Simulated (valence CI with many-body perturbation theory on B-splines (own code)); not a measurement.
**Fl73+: key properties**

Calculated by configuration interaction combined with many-body perturbation theory (CI+MBPT): five valence electrons over a frozen Dirac-Fock core [Kr], a basis of 7 s, 7 p, 8 d, 6 f, 4 g, 1 h functions for each j, with the one-electron correlation potential Σ1, the two-electron term Σ2, the three-electron term Σ3, Breit, model QED; selected CI, second order for the rest, scaled by the run's own slope (own B-spline code, finite nucleus).

The last digits are not significant, and no measured levels were compared; by estimate large intervals hold to a few tenths of a per cent, small ones and those within an open d or f shell to about a per cent. The list stops below the first excitations out of the core. Only levels of the ground parity were solved; by the run's estimate the other parity begins above the list, which can be wrong where configurations are misplaced. The start configuration was taken from a lighter ion of the sequence.

Levels are named by their leading jj configuration (3d3/2^4 stands for four electrons in 3d with j = 3/2), which in mixed levels can hold well under half, so a name can repeat and another be missing.

Rates and lifetimes use the calculated energies. Strong lines usually hold to 10 to 20 %, long lifetimes can be off by a factor of two.

(1) What is the ground level?

(2) What is the ionisation energy?

(3) How well does LS coupling describe the low levels?

Answers

(1) (4d3/2^4 4d5/2) J=5/2, composition 29 % 4d⁵ ²D + 21 % 4d⁵ ²F + 21 % 4d⁵ ⁴P, g = 1.207.

(2) 5606 eV.

(3) Among the lowest 10 levels the leading LS term, summed over configurations, holds 40 % on average. For single configurations the figures are 40 % in LS and 99 % in jj coupling. Terms mix most in the J = 5/2 level at 1303800 cm⁻¹, where the leading one holds 27 %.

Run time: the run behind this took 73 s on one thread of Arm Neoverse V1. The host was shared, so the time is rough.
